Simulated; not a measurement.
**Ligand exchange: C4H8O + Ga(NH2)3 → C4H9NO + GaH(NH2)2**

Species: C4H8O (isobutyraldehyde) `CC(C)C=O`, singlet; Ga(NH2)3, singlet; C4H9NO (isobutyramide) `CC(C)C(N)=O`, singlet; GaH(NH2)2, singlet. The partners trade H for NH2: C–H and Ga–NH2 bonds give way to C–NH2 and Ga–H.

Shapes, held fixed at every level: PBE0-D4/def2-TZVP. Flexible molecules stand in one conformer, not always the lowest. Programs: an electronic-structure code. The zero-point and thermal change to 298 K, harmonic and unscaled (PBE0-D4/def2-TZVP), is -2.5 kJ/mol.

| level | kind | ΔH(298 K) (kJ/mol) | less CCSD(T)/def2-TZVPP |
| --- | --- | --- | --- |
| HF/def2-TZVPP | Hartree–Fock | -9.2 | -5.1 |
| SPW92/def2-TZVPP | LDA | -42.9 | -38.8 |
| wB97X-V/def2-TZVPP | range-separated hybrid | -17.9 | -13.8 |
| MP2/def2-TZVPP | perturbation theory | -4.2 | -0.1 |
| CCSD(T)/def2-SVP | coupled cluster or CI | -19.8 | -15.7 |
| CCSD/def2-SVP | coupled cluster or CI | -17.7 | -13.6 |
| CCSD/def2-TZVPP | coupled cluster or CI | -2.7 | +1.4 |
| CCSD(T)/def2-TZVPP | coupled cluster or CI | -4.1 | 0.0 |

The highest level, CCSD(T)/def2-TZVPP, gives ΔH(298 K) = -4.1 kJ/mol; the levels span -42.9 to -2.7. The column of differences is taken from that level and isn't an error. No measured value is set beside it here. Relativity is left out for Ga unless named. Correlated rows may include outer-core shells of Ga, which these sets cover unevenly.

Run times: 20 timed runs behind this (inputs of 8 to 15 atoms) took 0.86 s to 2.2 min of wall time each (median 4.1 s), on 2 to 4 threads of AMD EPYC 7R13 or Intel Xeon Platinum 8375C (where recorded), plus one NVIDIA H100 GPU for 6 of the runs. Some hosts and some GPUs were shared, so the times are rough. The program was a development build.
